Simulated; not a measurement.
Values are calculated unless marked as measured or tabulated.
Hs, configuration [Rn] 5f14 6d6 7s2 (the NIST ground configuration). Level of theory: scalar-relativistic Kohn-Sham, LDA (Slater exchange, Perdew-Wang correlation), spin-polarised, spherical densities, finite nucleus; open shells are filled with parallel spins first (spin-orbit coupling, left out, can overturn this in heavy ions); Fermi nuclear charge, rms radius 5.97 fm (estimated from 0.836 A^(1/3) + 0.57 fm) (a radial shooting solver on a logarithmic mesh with Libxc functionals).

Radial electron density D(r) = 4 pi r^2 rho(r):

```
   r/bohr * D(r) (the largest magnitude, 221, reaches the edge; | marks zero)
0.0004656 |     *
0.0006361 |       *
0.0008759 |           *
 0.001197 |               *
 0.001635 |                     *
 0.002251 |                           *
 0.003076 |                                 *
 0.004202 |                                      *
  0.00574 |                                        *
 0.007905 |                                       *
   0.0108 |                                   *
  0.01475 |                                   *
  0.02032 |                                          *
  0.02776 |                                                    *
  0.03792 |                                                     *
  0.05222 |                                            *
  0.07135 |                                               *
  0.09747 |                                                      *
   0.1332 |                                          *
   0.1834 |                                     *
   0.2505 |                                        *
   0.3422 |                     *
   0.4713 |                *
   0.6439 |              *
   0.8797 |       *
    1.211 |   *
    1.655 | *
    2.261 |*
    3.089 *
    4.254 *
    5.811 *
    7.939 *
```

D(r) has 5 maxima, at r = 0.00588, 0.0331, 0.0952, 0.226, 0.519 bohr, and minima at 0.0131, 0.0584, 0.164, 0.439 bohr, inside which lie 1.78, 10.54, 30.36, 63.01 electrons.

Timing: the run behind this took 0.37 s of wall time on one thread (processor not recorded).
